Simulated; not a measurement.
Reactions of CH4AlClSe (`Cl[CH2][AlH][SeH]`).

Isolated molecules relaxed with PBE0-D4/def2-TZVP; ΔE leaves out vibrations. CCSD(T)/CBS adds triple-zeta CCSD(T) − MP2 to the extrapolated MP2 energy (def2 sets, frozen cores). This one scheme is used for every species. For Se outer-core shells are correlated without core-valence functions, which leaves a few kJ/mol of doubt a bond. Scalar relativity is left out up to krypton. Each species was taken in one conformer, which may not be the lowest.

(1) Order these by ΔE at CCSD(T)/CBS, lowest first. (Estimate.)
A. `Cl[CH2][AlH][SeH]` + `OCO` → `OC(O)[SeH]` + `[AlH2][CH2]Cl`
B. `Cl[CH2][AlH][SeH]` + `C[O][AlH2]` → `[AlH2][O]CCCl` + `[AlH2][SeH]`
C. `Cl[CH2][AlH][SeH]` + `CBCl` → `CB(Cl)[SeH]` + `[AlH2][CH2]Cl`
D. `Cl[CH2][AlH][SeH]` + `C#C[SiH3]` → `C#C[SiH2]CCl` + `[AlH2][SeH]`
E. `Cl[CH2][AlH][SeH]` + `OPO` → `OP(O)[SeH]` + `[AlH2][CH2]Cl`
F. `Cl[CH2][AlH][SeH]` + `C=C[SiH2]O` → `O[SiH2]/C=C/[SeH]` + `[AlH2][CH2]Cl`
G. `Cl[CH2][AlH][SeH]` + `C=C=C` → `C=C=C[SeH]` + `[AlH2][CH2]Cl`

Largest T1 diagnostic: 0.013, for `OPO`.

Results:

(1) D (+5.7 kJ/mol), B (+17.4 kJ/mol), C (+63.1 kJ/mol), E (+110.0 kJ/mol), F (+169.6 kJ/mol), G (+182.5 kJ/mol), A (+192.3 kJ/mol).

Wall-clock times of runs on species here (5 to 11 atoms): PBE0-D4/def2-TZVP relaxation (17 runs), 4.2 to 93 s each; PBE0-D4/def2-TZVP vibrational analysis (13 runs), 21 s to 4 min each. They ran on 2 to 4 threads of various AMD EPYC, Arm Neoverse and Intel Xeon processors (where recorded). Some hosts were shared with other jobs. The program was a development build.
